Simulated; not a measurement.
`C=CC[SiH2]F` + `[OH][AlH][CH2]O[SiH3]` → `[OH][AlH][CH2]O[SiH2]F` + `C=CC[SiH3]`  (redistribution)

Calculated with an electronic-structure code (gas phase, PBE0-D4/def2-TZVP geometries, no zero-point term in ΔE). CCSD(T)/CBS is the MP2 limit (def2-TZVPP, def2-QZVPP) plus CCSD(T) − MP2 in def2-TZVPP, frozen cores. DFT in def2-TZVPP. B3LYP here is the variant with VWN-RPA as its local correlation; programs differ in this. Each species was taken in one conformer, which may not be the lowest.

| level | ΔE (kJ/mol) | difference from CCSD(T)/CBS |
| --- | --- | --- |
| PBE-D4 | -10.4 | 2.4 |
| r2SCAN-D4 | -11.1 | 1.7 |
| B3LYP-D4 | -16.8 | -4.0 |
| ωB97M-V | -12.3 | 0.5 |
| B2PLYP | -16.1 | -3.3 |
| r2SCAN | -11.0 | 1.8 |
| PBE0 | -11.1 | 1.7 |
| HF/def2-TZVPP | -23.4 | -10.6 |
| MP2/def2-TZVPP | -12.8 | 0.0 |
| CCSD(T)/def2-TZVPP | -13.6 | -0.8 |
| HF/def2-QZVPP | -23.5 | -10.7 |
| MP2/def2-QZVPP | -12.4 | 0.4 |
| SCS-MP2/def2-QZVPP | -13.8 | -1.0 |
| HF/CBS(def2) | -23.6 | -10.8 |
| MP2/CBS(def2) | -12.0 | 0.8 |
| CCSD/CBS(def2) | -14.4 | -1.6 |
| CCSD(T)/CBS | -12.8 | 0 |

Largest T1 diagnostic among the species: 0.013.

In def2-TZVPP, CCSD(T) changes the Hartree–Fock value by +9.8 kJ/mol (the triples alone add +1.6 kJ/mol) and MP2 changes it by +10.6 kJ/mol.

CCSD(T)/CBS has its own doubt, a few kJ/mol and more with outer-core shells, so smaller differences from it don't rank the levels.

Wall-clock times of runs on species here (12 atoms): PBE-D4/def2-TZVPP single point (4 runs), 2.3 to 3.6 s each on 2 to 4 threads, plus one NVIDIA H100 GPU for one of the runs; PBE0-D4/def2-TZVP vibrational analysis (2 runs), 81 s to 3.1 min each on 2 to 4 threads, plus one NVIDIA H100 GPU for one of the runs. They ran on various AMD EPYC and Arm Neoverse processors. The hosts and some GPUs were shared, so the times are rough. The program was a development build.
